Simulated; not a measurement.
HOSi (SMILES [OH+]=[Si]), charge +1, singlet, geometry from GFN2-xTB; MP2/def2-SVP.

A correct input:

The program was given this input:
Input:
```yaml
crystal:
  periodic: [false, false, false]
  atoms:
    - {symbol: O, position_ang: [-0.00000000, -0.00000000, -0.88835384]}
    - {symbol: Si, position_ang: [0.00000000, 0.00000000, 0.64027396]}
    - {symbol: H, position_ang: [-0.00000000, -0.00000000, -1.85700467]}
basis:
  gaussian:
    orbitals: def2-SVP
total_charge: 1
magnetization: {spin_polarized: false}
correlation: {method: mp2}
```

It converges to -364.22076 Eh.

Edit:
```diff
 crystal:
-  periodic: [false, false, false]
+  periodic: [true, true, true]
   atoms:
```

**Question.** What does the program do after this edit?

**Answer.** periodic is true, but the molecule's input gives no lattice. The program stops before any SCF cycle: `Error: YAML parse error: error: line 2 column 3: crystal: missing field 'lattice' (a structure is typed as 'lattice' and 'atoms', a molecule's as 'atoms' in Å alone, or read from a run's directory, 'checkpoint')`.

Edit:
```diff
 correlation: {method: mp2}
+scf: {max_iter: 200}
```

**Question.** What happens when this is run?

**Answer.** A plane-wave key was typed in a Gaussian-basis run. The program stops before any SCF cycle: `Error: invalid value for 'basis.gaussian': such a run doesn't read scf.max_iter; remove what it names`.

Edit:
```diff
 magnetization: {spin_polarized: false}
-correlation: {method: mp2}
+correlation: {method: mp2, frozen_orbitals: {"O": 0}}
```

**Question.** What does the program do after this edit?

**Answer.** frozen_orbitals names only one element. The program stops before any SCF cycle: `Error: "frozen_orbitals" has no count for Si`.

Edit:
```diff
 magnetization: {spin_polarized: false}
-correlation: {method: mp2}
+correlation: {method: MP2.5}
```

**Question.** Predict the outcome of the edited job.

**Answer.** MP2.5, the mean of MP2 and MP3, is not among the methods the program accepts. The program stops before any SCF cycle: `Error: YAML parse error: error: line 12 column 23: unknown variant 'MP2.5', expected one of mp2, rpa, ccsd, ccsd_t, bccd, bccd_t, ccsdt, ccsdt_q, ccsdt_q_b, ccsdtq, fci, sc_nevpt2, fic_nevpt4_sd, fic_mrcisd_q, fic_mrcisd_q_relaxed`.
